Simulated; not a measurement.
Results of a calculation; reference values are marked as such.
Species: the mendelevium ion Md4+. Configuration: [Rn] 5f11.

Code: a radial shooting solver on a logarithmic mesh with Libxc functionals. Model: Dirac Kohn-Sham, PBEsol, spin-unpolarised, spherical densities, point nucleus; open shells fill j = l - 1/2 first.

Energy parts (eV):
total: -975430.94
kinetic: 1275288.09
electron-nucleus: -2589453.39
Hartree: 354044.13
exchange-correlation: -15309.77

Orbitals (lengths in bohr, moments of r in powers of bohr):
orbital  occ.  eigenvalue (eV)      <r^2>       <r^4>   <1/r>      <r>
1s1/2       2        -146245.4  0.0001978   1.162e-07   148.1  0.01177
2s1/2       2        -28370.42   0.002869  0.00001498   38.26  0.04854
2p1/2       2        -27419.36   0.001933   8.318e-06   38.05  0.03876
2p3/2       4        -21252.50   0.003089  0.00001882   25.41  0.05032
3s1/2       2        -7400.553    0.01868   0.0005332   13.70   0.1271
3p1/2       2        -6971.993    0.01663   0.0004449   13.57   0.1188
3p3/2       4        -5516.354    0.02265   0.0008037   10.20   0.1395
3d3/2       4        -4870.964    0.01679   0.0004959   10.11   0.1196
3d5/2       6        -4594.104    0.01836   0.0005827   9.508   0.1255
4s1/2       2        -2017.374    0.08506     0.01035   5.868   0.2742
4p1/2       2        -1819.941    0.08392     0.01031   5.743   0.2712
4p3/2       4        -1422.857     0.1095     0.01738   4.591   0.3104
4d3/2       4        -1119.577     0.1063     0.01727   4.421   0.3038
4d5/2       6        -1049.667     0.1140     0.01979   4.208   0.3149
4f5/2       6        -649.9040     0.1025     0.01816   3.973   0.2971
4f7/2       8        -630.3630     0.1060     0.01936   3.894   0.3024
5s1/2       2        -502.3112     0.3453      0.1664   2.669   0.5555
5p1/2       2        -420.6303     0.3675      0.1916   2.551   0.5718
5p3/2       4        -316.4621     0.4798      0.3271   2.109   0.6536
5d3/2       4        -198.9287     0.5748      0.4936   1.893   0.7115
5d5/2       6        -183.5381     0.6199      0.5755   1.807   0.7389
5f5/2       6         -53.5338      1.165       2.556   1.332   0.9887
5f7/2       5         -51.1467      1.230       2.868   1.296    1.015
6s1/2       2        -107.5066      1.610       3.683   1.129    1.202
6p1/2       2         -82.2589      1.947       5.513   1.014    1.319
6p3/2       4         -64.4041      2.678       10.42  0.8345    1.547

The highest occupied level is 5f7/2 at -51.147 eV. Summed over all electrons, <r^2> = 44.04 bohr^2, which gives a Langevin (diamagnetic) susceptibility term of -34.9 x 10^-6 cm^3/mol. The density falls to 0.001 e/bohr^3 at r = 3.14 bohr. For comparison, the ionisation energy in NIST's Atomic Spectra Database is 54 eV (theoretical). In exact Kohn-Sham theory the highest level is minus the ionisation energy, but local and semilocal functionals leave it too shallow, through self-interaction and a potential that decays too fast; potentials with the right tail come closer.

Beside tabulated values, note that spin-unpolarised runs miss the spin-polarisation part of the exchange energy of open shells.

Timing: the run behind this needed 0.21 s on one thread (processor not recorded).
